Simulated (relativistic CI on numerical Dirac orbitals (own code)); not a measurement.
## Md³⁺: 5d photoemission

Computed with this model: Dirac-Coulomb-Breit CI, KLI orbitals optimised for each configuration, model QED (radiative potential, 1s self-energy scaled to tabulated hydrogen-like ionisation energies), valence Slater integrals scaled by 0.8, multiplet model of photoemission in the sudden approximation; configurations [Rn] 5f12 → [Xe] 4f14 5d9 5f12 6s2 6p6; 80 K; Lorentzian 0.8 eV and Gaussian 0.6 eV FWHM. Energies are those of the free ion, without screening or charge transfer. The energies are binding energies and can lie tens of eV above those of solids. S is read from ⟨S²⟩ = S(S + 1).

Field parameters in Wybourne normalisation; cubic f-shell fields have B⁴₄ = √(5/14) B⁴₀ and B⁶₄ = −√(7/2) B⁶₀. The field is a parameter set, without covalency.

free ion: ground-state S = 0.98, centroid 188.34 eV. Peaks (eV, height): 176.6 (100), 179.3 (68), 181.8 (34), 183.1 (25), 186.3 (52), 187.6 (35), 188.9 (38), 198.0 (52), 199.8 (76), 203.7 (56).

Oh, B40 = 4830, B60 = 1000 cm⁻¹: ground-state S = 0.97, centroid 188.34 eV. Peaks (eV, height): 176.7 (100), 179.4 (60), 182.0 (33), 183.3 (26), 186.5 (50), 187.6 (33), 189.0 (33), 198.1 (54), 199.9 (68), 203.8 (48).

Strongest unbroadened transitions for Oh, B40 = 4830, B60 = 1000 cm⁻¹:

```csv
Energy (eV),Relative strength
176.62,52.6
176.63,100.0
177.02,26.0
177.44,18.4
177.46,14.8
179.37,38.7
179.41,37.6
180.55,34.5
181.69,15.5
182.30,23.0
183.20,15.0
189.07,20.0
189.09,21.1
198.04,87.4
199.35,43.3
200.09,76.6
203.82,59.2
203.84,14.9
```
